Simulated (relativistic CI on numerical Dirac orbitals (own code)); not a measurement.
## Electric-dipole lines of Cn XLI

Computed by Dirac-Coulomb-Breit CI, KLI orbitals optimised for each configuration, a model potential for QED, unscaled Slater integrals (own radial code, finite nucleus).

CI space (outside the closed core [Kr] 4d10 4f14): 5s²5p⁶5d⁴, 5s²5p⁶5d³5f, 5s²5p⁵5d⁵, 5s²5p⁶5d³5g, 5s²5p⁶5d³6s, 5s²5p⁵5d⁴5f, 5s5p⁶5d⁵, 5s²5p⁶5d²5f6s, 5s²5p⁶5d³6p, 5s²5p⁵5d⁴5g, 5s5p⁶5d⁴5f, 5s²5p⁶5d²5f5g, 5s²5p⁶5d²6s6p, 5s²5p⁶5d³6d, 5s²5p⁶5d³7s, 5s²5p⁶5d²6s², 5s²5p⁶5d5f6s², 5s²5p⁶5d5g6s², 5s²5p⁵5d²5f6s², 5p⁶5d⁶, 5p⁵5d⁷, 5p⁵5d⁶5f. Double excitations out of closed p, d and f shells are left out; levels of such configurations are missing from the list, as are those of other unlisted configurations, and high levels can miss mixing partners. These lack a partner that the ground configuration has and come out too high: 5s²5p⁵5d⁴5g.

| λ vac (nm) | Lower | Upper | A (s⁻¹) | gf | Branching (%) |
| --- | --- | --- | --- | --- | --- |
| 4.4525 | 5s²5p⁶5d⁴ ³F4 [3] | 5s²5p⁶5d³5f ³G°5 [202] | 1.57e+12 | 5.13e+00 | 73.4 |
| 4.4634 | 5s²5p⁶5d⁴ ³F3 [5] | 5s²5p⁶5d³5f ³F°4 [204] | 5.38e+12 | 1.45e+01 | 75.0 |
| 4.4717 | 5s²5p⁶5d⁴ ³P0 [1] | 5s²5p⁶5d³5f ³D°1 [80] | 7.38e+12 | 6.64e+00 | 99.8 |
| 4.4761 | 5s²5p⁶5d⁴ ³F4 [3] | 5s²5p⁶5d³5f ³H°5 [198] | 5.86e+12 | 1.94e+01 | 96.9 |
| 4.4897 | 5s²5p⁶5d⁴ ³H5 [10] | 5s²5p⁶5d³5f ³I°6 [309] | 5.19e+12 | 2.04e+01 | 73.1 |
| 4.4905 | 5s²5p⁶5d⁴ ³H4 [8] | 5s²5p⁶5d³5f ³G°4 [303] | 2.32e+12 | 6.30e+00 | 46.6 |
| 4.4939 | 5s²5p⁶5d⁴ ¹I6 [11] | 5s²5p⁶5d³5f ¹K°7 [313] | 6.60e+12 | 3.00e+01 | 99.1 |
| 4.4971 | 5s²5p⁶5d⁴ ³F3 [13] | 5s²5p⁶5d³5f ³H°4 [318] | 4.07e+12 | 1.11e+01 | 65.7 |
| 4.5009 | 5s²5p⁶5d⁴ ⁵D1 [2] | 5s²5p⁶5d³5f ⁵P°1 [182] | 5.00e+12 | 4.55e+00 | 89.4 |
| 4.5052 | 5s²5p⁶5d⁴ ³H4 [8] | 5s²5p⁶5d³5f ³H°5 [300] | 2.34e+12 | 7.83e+00 | 41.8 |
| 4.5092 | 5s²5p⁶5d⁴ ¹I6 [11] | 5s²5p⁶5d³5f ³I°6 [309] | 1.86e+12 | 7.39e+00 | 26.3 |
| 4.5281 | 5s²5p⁶5d⁴ ³F4 [3] | 5s²5p⁶5d³5f ³F°4 [188] | 5.03e+12 | 1.39e+01 | 86.9 |
| 4.5301 | 5s²5p⁶5d⁴ ³G4 [14] | 5s²5p⁶5d³5f ³H°5 [312] | 3.82e+12 | 1.29e+01 | 71.9 |
| 4.5354 | 5s²5p⁶5d⁴ ³H5 [10] | 5s²5p⁶5d³5f ³H°5 [300] | 2.46e+12 | 8.34e+00 | 44.0 |
| 4.5977 | 5s²5p⁶5d⁴ ³F4 [17] | 5s²5p⁶5d³5f ³G°5 [322] | 2.63e+12 | 9.18e+00 | 52.2 |
| 4.6183 | 5s²5p⁶5d⁴ ³H6 [24] | 5s²5p⁶5d³5f ³I°7 [377] | 5.60e+12 | 2.69e+01 | 99.9 |
| 4.6208 | 5s²5p⁶5d⁴ ³G5 [23] | 5s²5p⁶5d³5f ³H°6 [376] | 3.69e+12 | 1.53e+01 | 70.0 |
| 4.6374 | 5s²5p⁶5d⁴ ¹G4 [30] | 5s²5p⁶5d³5f ¹H°5 [389] | 5.32e+12 | 1.89e+01 | 97.4 |
| 4.7377 | 5s²5p⁶5d⁴ ¹I6 [11] | 5s²5p⁶5d³5f ³I°6 [268] | 1.79e+12 | 7.81e+00 | 76.6 |
| 5.0794 | 5s²5p⁶5d⁴ ³F4 [32] | 5s²5p⁶5d³5f ³G°5 [399] | 3.92e+12 | 1.67e+01 | 97.7 |

Terms are leading LS components. Brackets give the number of a level in order of energy, since labels repeat. The list gives strong lines, with weight on those to low levels, without lines whose two gauges differ by over a factor of 2.5, among the lowest 400 of 10155 levels, so that lines to higher ones, which can be the strongest, are missing. Levels whose partners in the same complex of configurations lie outside the list can be far off, and so can their lines. Rates are taken at the computed energies, electric ones in the length gauge.

At this charge energies of transitions that change n are usually good to better than 1 %, and those within a shell (Δn = 0) to a few per cent. Terms inside the open d or f shell come out 10 to 20 % too wide with unscaled integrals.

LS names give the leading component of a level, which can be under half, so a name can repeat, a term be missing and a line seem to break the LS rules.

Time and hardware: the calculation behind this needed 17 s on one thread of Arm Neoverse V2. The host was shared, so the time is rough.
